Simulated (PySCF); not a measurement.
# `O=C(O)CC1=C[C@@H](F)C1`, C6H7FO2

Molfile (atoms numbered from 1):
```
C6H7FO2
     RDKit          3D

 16 16  0  0  0  0  0  0  0  0999 V2000
    1.4123    0.1758   -1.9851 O   0  0  0  0  0  0  0  0  0  0  0  0
    1.8447   -0.3893   -1.0204 C   0  0  0  0  0  0  0  0  0  0  0  0
    3.0847   -0.8917   -0.9686 O   0  0  0  0  0  0  0  0  0  0  0  0
    1.1125   -0.6366    0.2828 C   0  0  0  0  0  0  0  0  0  0  0  0
   -0.2929   -0.1626    0.2429 C   0  0  0  0  0  0  0  0  0  0  0  0
   -1.4893   -0.7417    0.3517 C   0  0  0  0  0  0  0  0  0  0  0  0
   -2.2357    0.5419    0.1020 C   0  0  1  0  0  0  0  0  0  0  0  0
   -3.0229    0.9870    1.1378 F   0  0  0  0  0  0  0  0  0  0  0  0
   -0.8465    1.2228    0.0130 C   0  0  0  0  0  0  0  0  0  0  0  0
    3.5549   -0.7309   -1.8021 H   0  0  0  0  0  0  0  0  0  0  0  0
    1.1573   -1.7050    0.5031 H   0  0  0  0  0  0  0  0  0  0  0  0
    1.6700   -0.1098    1.0635 H   0  0  0  0  0  0  0  0  0  0  0  0
   -1.8363   -1.7397    0.5395 H   0  0  0  0  0  0  0  0  0  0  0  0
   -2.8527    0.5840   -0.7996 H   0  0  0  0  0  0  0  0  0  0  0  0
   -0.6047    1.6713   -0.9480 H   0  0  0  0  0  0  0  0  0  0  0  0
   -0.6632    1.9335    0.8161 H   0  0  0  0  0  0  0  0  0  0  0  0
  1  2  2  0
  2  3  1  0
  2  4  1  0
  4  5  1  0
  5  6  2  0
  6  7  1  0
  7  8  1  0
  7  9  1  0
  9  5  1  0
  3 10  1  0
  4 11  1  0
  4 12  1  0
  6 13  1  0
  7 14  1  6
  9 15  1  0
  9 16  1  0
M  END
```

Method: quadratic response wB97X-D/def2-SVPD first hyperpolarisability, Taylor convention, gas phase (PySCF 2.14.0). Geometry: GFN2-xTB.

(1) What is the first hyperpolarisability, and how does it disperse?

(2) Which lowest excitations, dipole and polarisabilities go with it?

Results:

(1) In au, Taylor convention; the vector part is βᵢ = ⅓ Σⱼ (βᵢⱼⱼ + βⱼᵢⱼ + βⱼⱼᵢ); β∥ is 3/5 of the vector part along the dipole, the dipole points from − to +:
| process | λ (nm) | β vector norm | β∥ | β HRS | depolarisation ratio |
| --- | --- | --- | --- | --- | --- |
| static β(0;0,0) | ∞ | 88.0 | -46.6 | 39.8 | 3.90 |
| second harmonic β(−2ω;ω,ω) | 1064 | 95.9 | -50.3 | 43.4 | 3.93 |
| Pockels β(−ω;ω,0) | 1064 | 90.5 | -47.8 | – | – |
| second harmonic β(−2ω;ω,ω) | 800 | 102.8 | -53.5 | 46.6 | 3.95 |
| Pockels β(−ω;ω,0) | 800 | 92.5 | -48.8 | – | – |

(2) S1 5.96 eV (f = 0.000); S2 6.97 eV (f = 0.266); S3 7.18 eV (f = 0.003); dipole 2.94 D; isotropic α 75.1 au static, 75.7 au at 1064 nm, 76.1 au at 800 nm, 77.4 au at 532 nm, 79.5 au at 400 nm.

Run time: the PySCF run behind this (16 atoms in its input) took 83 s on one thread of Arm Neoverse N1, with a peak memory of 1 GiB. The host was shared with other jobs, which can slow a run.
